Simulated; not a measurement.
Z-matrix (Å, degrees):
```
C
H 1 1.0992
C 1 1.5379 2 114.28
H 3 1.0996 1 111.45 2 76.29
H 3 1.1004 4 107.02 1 121.43
C 1 1.5384 2 113.99 3 125.76
H 6 1.0997 1 111.36 2 -78.82
H 6 1.0999 7 107.12 1 -121.35
C 1 1.5495 2 116.00 6 116.49
H 9 1.1051 1 110.27 2 -63.74
C 9 1.5013 10 106.65 1 -125.37
O 11 1.2023 9 125.65 10 -127.16
H 11 1.1221 12 120.16 9 -179.80
C 9 1.5359 10 112.83 11 -130.68
H 14 1.0977 9 115.63 10 67.12
C 14 1.5377 15 114.54 9 116.55
H 16 1.0995 14 111.70 15 76.79
H 16 1.1001 17 107.16 14 121.70
C 14 1.5406 15 113.83 16 125.25
H 19 1.0965 14 110.57 15 40.11
H 19 1.0997 20 107.94 14 121.79
```
Charge 0, spin multiplicity 1.

The numbers are results of frozen-core CCSD(T)/cc-pVDZ // CAM-B3LYP-D3(BJ)/def2-SVP run with an electronic-structure code, not measurements.

```yaml
HF energy: -384.80931 Ha
MP2 correlation energy: -1.29012 Ha
```

Question: Estimate the CCSD correlation energy, the (T) correction, the total energy and the T1 diagnostic.

Answer: 
```json
{
 "CCSD correlation energy": "-1.36802 Ha",
 "(T) correction": "-0.04838 Ha",
 "CCSD(T) total energy": "-386.22571 Ha",
 "T1 diagnostic": "0.011"
}
```
